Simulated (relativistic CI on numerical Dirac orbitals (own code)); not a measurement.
Th48+: sensitivity of the levels to the model

Base calculation: Dirac-Coulomb-Breit CI, orbitals from a KLI potential per configuration, model QED, unscaled Slater integrals.

Configuration list (outside the closed core [Ar] 3d10): 4s²4p⁶4d⁶, 4s²4p⁶4d⁵4f, 4s²4p⁵4d⁷, 4s²4p⁵4d⁶4f, 4s4p⁶4d⁷, 4s4p⁶4d⁶4f, 4s²4p⁶4d⁵5s, 4s²4p⁶4d⁴4f5s, 4s²4p⁶4d⁵5d, 4s4p⁶4d⁶5s, 4s²4p⁶4d⁵6s, 4p⁶4d⁸, 4p⁵4d⁹, 4p⁵4d⁸4f, 4s²4p⁶4d⁴5s², 4s²4p⁶4d³4f5s², 4s²4p⁵4d⁴4f5s², 4s4p⁶4d⁴4f5s². Double excitations out of closed p, d and f shells are left out; levels of such configurations are missing from the list, as are those of other unlisted configurations, and high levels can miss mixing partners.

Variants: (1) configuration mixing switched off; (2) one mean potential for all configurations. Shifts of the energy above 4s²4p⁶4d⁶ ³F4, in cm⁻¹, for the lowest level and the first level of each name with at least 55 % of one term (blank where a level changes its place among those of its configuration and J or its character, or is not in the variant):

| Level | Base | Δ(1) | Δ(2) |
| --- | --- | --- | --- |
| 4s²4p⁶4d⁶ ³F4 | 0 | 0 | 0 |
| 4s²4p⁶4d⁶ ³P0 | 124916 | -8032 | -4 |
| 4s²4p⁶4d⁶ ⁵D3 | 371349 | -56 | +14 |
| 4s²4p⁶4d⁶ ³G5 | 411582 | +2638 | +16 |
| 4s²4p⁶4d⁶ ³H6 | 411958 | +4210 | +18 |
| 4s²4p⁶4d⁶ ³P1 | 513572 | -2361 | +12 |
| 4s²4p⁶4d⁶ ³F3 | 521986 | -1743 | +13 |
| 4s²4p⁶4d⁶ ⁵D2 | 770097 | -1333 | +27 |
| 4s²4p⁶4d⁶ ⁵D0 | 784846 | -4548 | +26 |
| 4s²4p⁶4d⁶ ³H5 | 815795 | +1695 | +30 |
| 4s²4p⁶4d⁶ ¹I6 | 831183 | +3205 | +31 |
| 4s²4p⁶4d⁶ ¹D2 | 1021158 | -5149 | +27 |
| 4s²4p⁶4d⁶ ¹S0 | 1104304 | -9900 | +26 |
| 4s²4p⁵4d⁷ ⁵G°6 | 2213537 | -20650 | -790 |

At this charge energies of transitions that change n are usually good to better than 1 %, and those within a shell (Δn = 0) to a few per cent.

Ionisation energy from the two ground configurations alone: base 2668.6 eV. The NIST ASD value (theoretical) is 2669 eV.

LS names give the leading component of a level, which can be under half, so a name can repeat, a term be missing and a line seem to break the LS rules.

Cost: 3 timed runs behind this took 12 to 15 s of wall time each, on one thread of Intel Xeon Platinum 8488C (Sapphire Rapids). The hosts were shared, so the times are rough.
